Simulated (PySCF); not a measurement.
Isomers of C7H13ClO, mass 148.065 u with the commonest isotopes. Computed with PBE0/pcSseg-1 in PySCF (dipole) on a GFN2-xTB geometry, gas phase. One conformer each, none proved a minimum here; rigid rotors.

Question: Order these by dipole moment, smallest first.
A. `[Cl:1][CH2:2][C@H:3]1[CH2:4][CH2:5][CH2:6][CH2:7][CH2:8][O:9]1` with Cl1–C2–C3–C4 171°, C2–C3–C4–C5 -169°, C3–C4–C5–C6 -54°, C4–C5–C6–C7 73°, C5–C6–C7–C8 -85°
B. `[CH3:1][CH2:2][C@@H:3]([CH3:4])[C@@H:5]([CH3:6])[C:7](=[O:8])[Cl:9]` with C1–C2–C3–C4 174°, C2–C3–C5–C6 -178°, C3–C5–C7–O8 -31°
C. `[CH3:1][CH:2]([CH3:3])[C@@H:4]([CH3:5])[CH2:6][C:7](=[O:8])[Cl:9]` with C1–C2–C4–C5 -74°, C2–C4–C6–C7 163°, C4–C6–C7–O8 -11°

Answer: A (2.73 D), B (3.00 D), C (3.19 D).

Question: Order these by out-of-plane moment Σ m c² = (Ia + Ib − Ic)/2, smallest first.
A. `[CH3:1][CH2:2][CH2:3][C:4]([CH3:5])([CH3:6])[C:7](=[O:8])[Cl:9]` with C1–C2–C3–C4 176°, C2–C3–C4–C5 63°, C3–C4–C7–O8 123° (2,2-dimethylvaleroyl chloride)
B. `[Cl:1][CH2:2][C@H:3]1[CH2:4][CH2:5][CH2:6][CH2:7][CH2:8][O:9]1` with Cl1–C2–C3–C4 171°, C2–C3–C4–C5 -169°, C3–C4–C5–C6 -54°, C4–C5–C6–C7 73°, C5–C6–C7–C8 -85°
C. `[CH3:1][CH2:2][C@@H:3]([CH3:4])[C@@H:5]([CH3:6])[C:7](=[O:8])[Cl:9]` with C1–C2–C3–C4 174°, C2–C3–C5–C6 -178°, C3–C5–C7–O8 -31°
D. `[CH3:1][CH:2]([CH3:3])[CH2:4][C@H:5]([CH3:6])[C:7](=[O:8])[Cl:9]` with C1–C2–C4–C5 -173°, C2–C4–C5–C6 178°, C4–C5–C7–O8 -123°
E. `[CH3:1][CH:2]([CH3:3])[C@@H:4]([CH3:5])[CH2:6][C:7](=[O:8])[Cl:9]` with C1–C2–C4–C5 -74°, C2–C4–C6–C7 163°, C4–C6–C7–O8 -11°
F. `[CH3:1][CH2:2][CH2:3][C@@H:4]([CH2:5][CH3:6])[C:7](=[O:8])[Cl:9]` with C1–C2–C3–C4 -177°, C2–C3–C4–C5 175°, C3–C4–C5–C6 -175°, C3–C4–C7–O8 -61°

Answer: B (31.65 u·Å²), F (73.18 u·Å²), E (88.51 u·Å²), C (100.47 u·Å²), A (112.45 u·Å²), D (128.63 u·Å²).

Question: Order these by rotational constant C, smallest first.
A. `[CH3:1][CH:2]([CH3:3])[C@@H:4]([CH3:5])[CH2:6][C:7](=[O:8])[Cl:9]` with C1–C2–C4–C5 -74°, C2–C4–C6–C7 163°, C4–C6–C7–O8 -11°
B. `[CH3:1][CH2:2][C@@H:3]([CH3:4])[C@@H:5]([CH3:6])[C:7](=[O:8])[Cl:9]` with C1–C2–C3–C4 174°, C2–C3–C5–C6 -178°, C3–C5–C7–O8 -31°
C. `[CH3:1][CH2:2][CH2:3][C@@H:4]([CH2:5][CH3:6])[C:7](=[O:8])[Cl:9]` with C1–C2–C3–C4 -177°, C2–C3–C4–C5 175°, C3–C4–C5–C6 -175°, C3–C4–C7–O8 -61°
D. `[CH3:1][CH2:2][CH2:3][C:4]([CH3:5])([CH3:6])[C:7](=[O:8])[Cl:9]` with C1–C2–C3–C4 176°, C2–C3–C4–C5 63°, C3–C4–C7–O8 123° (2,2-dimethylvaleroyl chloride)

Answer: A (632.2 MHz), C (690.1 MHz), B (826.4 MHz), D (862.6 MHz).

```csv
SMILES,point group,Ia (u·Å²),Ib (u·Å²),Ic (u·Å²),κ,μa (D),μb (D),μc (D)
CC[C@@H](C)[C@@H](C)C(=O)Cl,C1,297.42,515.04,611.52,-0.65,2.03,0.50,2.15
CCC[C@@H](CC)C(=O)Cl,C1,325.07,553.65,732.36,-0.48,1.17,2.24,1.65
ClC[C@H]1CCCCCO1,C1,193.39,616.05,746.13,-0.85,2.38,1.22,0.60
CC(C)[C@@H](C)CC(=O)Cl,C1,226.41,750.05,799.43,-0.95,2.96,0.95,0.73
CCCC(C)(C)C(=O)Cl,C1,331.31,479.51,585.91,-0.42,1.92,1.63,1.74
CC(C)C[C@H](C)C(=O)Cl,C1,285.16,583.37,611.27,-0.92,1.76,1.44,1.97
```

Time and hardware: 6 timed runs behind this (PBE0/pcSseg-1 NMR shielding; inputs of 22 atoms) took 46 s to 2.6 min of wall time each (median 1.7 min), on one thread of Arm Neoverse V1 (where recorded). Some hosts were shared with other jobs, which can slow a run.
